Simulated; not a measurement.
Lr III, 101 electrons, occupied as [Rn] 5f14 7s1 (the NIST ground configuration). All-electron calculation, scalar-relativistic Kohn-Sham, PBEsol, spin-polarised, spherical densities, finite nucleus; open shells are filled with parallel spins first (spin-orbit coupling, left out, can overturn this in heavy ions); Fermi nuclear charge, rms radius 5.95 fm (estimated from 0.836 A^(1/3) + 0.57 fm). Program: a radial shooting solver on a logarithmic mesh with Libxc functionals.

Normalised radial functions P(r) = r R(r), r in bohr:

| r | 5f down |
|---|---|
| 0.0006636 | 0.0000 |
| 0.0009066 | 0.0000 |
| 0.001239 | 0.0000 |
| 0.001706 | 0.0000 |
| 0.00233 | 0.0000 |
| 0.003183 | 0.0000 |
| 0.004349 | 0.0000 |
| 0.005942 | 0.0000 |
| 0.008117 | 0.0001 |
| 0.01109 | 0.0004 |
| 0.01527 | 0.0013 |
| 0.02086 | 0.0038 |
| 0.0285 | 0.0107 |
| 0.03894 | 0.0282 |
| 0.0532 | 0.0690 |
| 0.07267 | 0.1526 |
| 0.09928 | 0.2945 |
| 0.1367 | 0.4780 |
| 0.1868 | 0.5892 |
| 0.2552 | 0.4625 |
| 0.3486 | 0.0063 |
| 0.4763 | -0.6165 |
| 0.6507 | -1.0412 |
| 0.8889 | -1.0519 |
| 1.224 | -0.7667 |
| 1.672 | -0.4403 |
| 2.285 | -0.1990 |
| 3.121 | -0.0680 |
| 4.264 | -0.0156 |
| 5.825 | -0.0020 |
| 7.958 | -0.0001 |

5f down: eigenvalue -28.251 eV, 1 radial node at r = 0.350 bohr, <r> = 0.984 bohr, 90 % of the charge inside 1.56 bohr.

Timing: the run behind this took 0.35 s of wall time on one thread of Arm Neoverse V2. The host was shared, so the time is rough.
